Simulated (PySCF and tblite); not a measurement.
The numbers below are computed, except where a source is named.
2 regioisomers of C₈H₁₀O₂:

| isomer | SMILES |
| --- | --- |
| A | [CH3:1][O:2][C:3](=[O:4])[C:5]1=[CH:6][CH2:7][CH:8]=[CH:9][CH2:10]1 |
| B | [CH3:1][O:2][C:3](=[O:4])[CH:5]1[CH:6]=[CH:7][CH2:8][CH:9]=[CH:10]1 |

Each isomer is a Boltzmann average at 298.15 K over at most 4 conformers: GFN2-xTB geometries, energies B3LYP/def2-SVP (IEF-PCM, dichloromethane) (D3(BJ) added where defined), GFN2-xTB thermal terms. Programs: PySCF with density fitting and tblite.

Problem. Rank the isomers by free energy at 298.15 K.

Solution. 
```
isomer  ΔG (kcal/mol)  ΔE, lowest conformer  conformers  largest weight %  rms dipole (D)
     A            0.0                   0.0           2                73            2.54
     B            8.2                   7.9           1               100            1.54
```

At least one structure keeps an imaginary mode at the tight-binding level. The minima are those of GFN2-xTB; planar forms about aryl–S or allylic bonds may be saddles in DFT. The search found a single conformer for at least one isomer; other rotamers may be missing.

The calculation behind this (20 atoms in its input) needed 3.1 min (wall time) on one thread of Arm Neoverse V1, with a peak memory of 1.1 GiB. The host was shared, so the time is rough.
